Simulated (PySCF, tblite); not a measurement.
Isomers of C6H14SSi. All values are computed: GFN2-xTB (tblite) harmonic vibrations without scaling, gas phase. This tight-binding method is rough: wavenumbers can miss measured ones by several per cent, in bad cases by 10 to 20. Modes of hydrogen on silicon can be 10 to 20 % off. One conformer each.

Electronic energies: PBE0/pcSseg-1 single points on the GFN2-xTB geometries (PySCF, gas phase).

```
              SMILES  electronic energy, lowest = 0 (kcal/mol)
      CCCS[SiH]1CCC1                                       0.0
    C/C=C/C[SiH2]SCC                                       3.6
CCS[C@@H]1C[Si@H]1CC                                      28.1
    C/C=C/CCSC[SiH3]                                      28.3
```

Question: How do GFN2-xTB zero-point energies change the relative energies?

Answer: 
| SMILES | ZPE (kcal/mol) | of it from modes above 1550 cm⁻¹ | electronic (kcal/mol) | with ZPE, lowest = 0 (kcal/mol) | lowest mode (cm⁻¹) | rings |
| --- | --- | --- | --- | --- | --- | --- |
| CCCS[SiH]1CCC1 | 116.5 | 59.0 | 0.0 | 0.0 | 21 | 1 |
| C/C=C/C[SiH2]SCC | 113.0 | 60.7 | 3.6 | 0.1 | 21 | 0 |
| CCS[C@@H]1C[Si@H]1CC | 114.6 | 59.4 | 28.1 | 26.2 | 34 | 1 |
| C/C=C/CCSC[SiH3] | 110.8 | 59.4 | 28.3 | 22.6 | 25 | 0 |

The zero-point energies span 5.7 kcal/mol, from `C/C=C/CCSC[SiH3]` to `CCCS[SiH]1CCC1`. The lowest isomer stays, but the order above it changes.

Question: And how do the electronic energies of GFN2-xTB itself compare?

Answer: `CCCS[SiH]1CCC1` 0.0; `C/C=C/C[SiH2]SCC` 0.0; `CCS[C@@H]1C[Si@H]1CC` 40.8; `C/C=C/CCSC[SiH3]` 20.4 kcal/mol, lowest = 0. Against the energies above, taken from the same isomer `CCCS[SiH]1CCC1`, the largest difference is 12.7 kcal/mol.

Wall-clock times with 22 atoms in the input: PBE0/pcSseg-1 NMR shielding in PySCF (4 runs), 51 s to 2.4 min each. They ran on one thread of various Arm Neoverse and Intel Xeon processors. The hosts were shared with other jobs.
